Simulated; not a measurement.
`O[Si]1(F)CS1` + `CC(C)S` → `O[SiH]1CS1` + `CC(C)(F)S`  (formal exchange of groups at the Si–F bond)

Gas-phase electronic energies from the program, PBE0-D4/def2-TZVP geometries. CCSD(T)/CBS is the MP2 limit (def2-TZVPP, def2-QZVPP) plus CCSD(T) − MP2 in def2-TZVPP, frozen cores. DFT in def2-TZVPP. B3LYP here is the variant with VWN-RPA as its local correlation; programs differ in this. One conformer a species, not always the lowest.

`O[Si]1(F)CS1`:

Cartesian coordinates in Å:
```
O 1.368 0.950 -0.984
Si 0.134 0.676 0.029
F -0.633 2.054 0.113
C -0.828 -0.855 0.136
S 0.290 -0.558 1.667
H 2.092 0.322 -0.960
H -0.542 -1.753 -0.405
H -1.881 -0.836 0.403
```

`CC(C)S`:

```xyz
12

C     0.653   -1.058   -0.472
C     0.013    0.318   -0.444
C    -1.169    0.385    0.506
S     1.234    1.627   -0.101
H     1.485   -1.095   -1.175
H     1.034   -1.326    0.517
H    -0.083   -1.815   -0.762
H    -0.324    0.575   -1.453
H    -1.925   -0.356    0.227
H    -0.852    0.168    1.530
H    -1.630    1.373    0.497
H     1.563    1.205    1.132
```

`O[SiH]1CS1`:

```xyz
8

O     1.776    0.087    0.757
Si    0.485   -0.557   -0.006
C    -1.154    0.255   -0.056
S    -0.296    0.284   -1.736
H     1.948    1.020    0.616
H     0.602   -2.016    0.136
H    -2.074   -0.323   -0.068
H    -1.286    1.251    0.357
```

`CC(C)(F)S`:

Z-matrix (Å, degrees):
```
C
C 1 1.509
H 1 1.089 2 110.2
H 1 1.091 2 110.5 3 -120.2
H 1 1.093 2 109.6 3 120.2
C 2 1.509 1 113.6 3 -176.8
F 2 1.388 1 107.8 3 -57.4
S 2 1.841 1 111.9 3 55.3
H 6 1.090 2 110.2 1 176.9
H 6 1.091 2 110.5 1 -62.9
H 6 1.093 2 109.5 1 56.7
H 8 1.342 2 95.4 1 64.7
```

| level | ΔE (kJ/mol) | difference from CCSD(T)/CBS |
| --- | --- | --- |
| PBE-D4 | 186.3 | -17.3 |
| r2SCAN-D4 | 195.8 | -7.8 |
| PBE0-D4 | 193.8 | -9.8 |
| B3LYP-D4 | 196.4 | -7.2 |
| ωB97X-V | 192.1 | -11.5 |
| ωB97M-V | 195.8 | -7.8 |
| B2PLYP | 201.4 | -2.2 |
| PBE | 185.9 | -17.7 |
| r2SCAN | 195.7 | -7.9 |
| PBE0 | 193.5 | -10.1 |
| B3LYP | 195.7 | -7.9 |
| HF/def2-TZVPP | 206.1 | 2.5 |
| MP2/def2-TZVPP | 210.9 | 7.3 |
| SCS-MP2/def2-TZVPP | 207.0 | 3.4 |
| CCSD/def2-TZVPP | 204.3 | 0.7 |
| CCSD(T)/def2-TZVPP | 201.9 | -1.7 |
| HF/def2-QZVPP | 208.1 | 4.5 |
| MP2/def2-QZVPP | 212.6 | 9.0 |
| SCS-MP2/def2-QZVPP | 209.1 | 5.5 |
| HF/CBS(def2) | 208.4 | 4.8 |
| MP2/CBS(def2) | 212.6 | 9.0 |
| CCSD/CBS(def2) | 206.0 | 2.4 |
| CCSD(T)/CBS | 203.6 | 0 |

Largest T1 diagnostic among the species: 0.012.

From PBE to PBE0 (25 % exact exchange), in def2-TZVPP and without D4, ΔE moves by +7.6 kJ/mol.

CCSD(T)/CBS has its own doubt, a few kJ/mol and more with outer-core shells, so smaller differences from it don't rank the levels.

Wall-clock times of runs on species here (8 to 12 atoms): PBE-D4/def2-TZVPP single point (4 runs), 1.6 to 3.3 s each; B3LYP-D4/def2-TZVPP single point (4 runs), 2.8 to 6 s each; wB97X-V/def2-TZVPP single point (4 runs), 4.1 to 11 s each; wB97M-V/def2-TZVPP single point (4 runs), 6 to 16 s each; PBE0-D4/def2-TZVP relaxation (4 runs), 10 to 43 s each; CCSD(T)/def2-TZVPP single point (4 runs), 54 s to 3.2 min each. They ran on 2 to 4 threads of Arm Neoverse V2 (where recorded). Some hosts were shared, and the program was a development build.
